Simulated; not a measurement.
Values are calculated unless marked as measured or tabulated.
Yb, 70 electrons, occupied as [Xe] 4f14 6s2.

Code: a radial shooting solver on a logarithmic mesh with Libxc functionals. Model: non-relativistic Kohn-Sham, exchange-only PBE, spin-polarised, spherical densities, point nucleus; relativity is left out, which matters for an element this heavy.

Energy parts (eV):
| part | energy |
|---|---|
| total | -364392.11 |
| kinetic | 364392.11 |
| electron-nucleus | -867978.83 |
| Hartree | 146692.38 |
| exchange | -7497.78 |

Orbitals (lengths in bohr, moments of r in powers of bohr; <r^-3> diverges for s and p1/2):
orbital,occ.,eigenvalue (eV),<r^-3>
1s,2,-56756.14,-
2s,2,-9201.988,-
2p,6,-8796.057,11900
3s,2,-2054.227,-
3p,6,-1868.900,2501
3d,10,-1523.574,436.3
4s,2,-389.2187,-
4p,6,-313.8863,555.5
4d,10,-177.8585,82.32
5s,2,-44.5846,-
5p,6,-25.0737,64.69
4f,14,-6.4134,13.07
6s,2,-3.0200,-

The highest occupied level is 6s at -3.020 eV. Virial ratio -V/T = 2.00000.

Run time: the calculation behind this took 0.72 s of wall time on one thread (processor not recorded).
